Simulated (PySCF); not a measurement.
# Electron correlation in Ra⁷¹⁺ (radium, charge +71)

[Ne] 3s2 3p5, 2P determinant. Computed with PySCF 2.14 in an even-tempered Gaussian basis (16 s from 23 bohr⁻², ratio 2.5; 10 p from 30 bohr⁻², ratio 2.5; 4 d from 120 bohr⁻², ratio 2.7; 4 f from 180 bohr⁻², ratio 2.7), with the non-relativistic Hamiltonian (point nucleus). Frozen: 1s2; 15 electrons correlated; the 17 highest virtual orbitals of each spin left out.

```tsv
level	correlation energy (mhartree)
CCSD	-605.39
(T)	-0.59
CCSD(T)	-605.98
```

Diagnostics: T1 = 0.00028, D1 = 0.0014, largest double amplitude 0.017.

A non-relativistic calculation at this Z misses sizeable relativistic shifts. Spin-orbit coupling, absent here, splits the open shell strongly.

Cost of the coupled-cluster step: of the order of 40 core-seconds, for 15 correlated electrons.

At this charge a non-relativistic calculation is a model, useful for the Z dependence of the correlation energy.
